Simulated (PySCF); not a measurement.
GeH5Si, SMILES [SiH3][GeH2] (connectivity only; charge and spin as stated), charge +1, multiplicity 1. Heavy atoms are numbered as in [SiH3:1][GeH2:2]. Hydrogens are named by the atom that carries them.

The structure is a stationary point at PBE-D3(BJ)/def2-TZVP. The spin state was assumed, not searched. The isomer is the one that the SMILES or the coordinates give; other isomers of the formula were not compared.

Level of theory: CAM-B3LYP/def2-TZVPD in PySCF.

Mulliken values depend strongly on the basis, most of all with diffuse functions as here. ESP charges are fitted to the potential on shells at 1.4 to 2.0 van der Waals radii. Atomic charges (e), one atom of each kind:

```
atom        Mulliken    IAO  ESP fit  meta-Löwdin
----------  --------  -----  -------  -----------
Si1 (SiH3)      0.28   0.47     0.32         0.38
Ge2 (GeH2)      0.44   0.68     0.61         0.62
H on Si1        0.02  -0.05     0.01        -0.02
H on Ge2        0.11   0.00     0.02         0.03
```
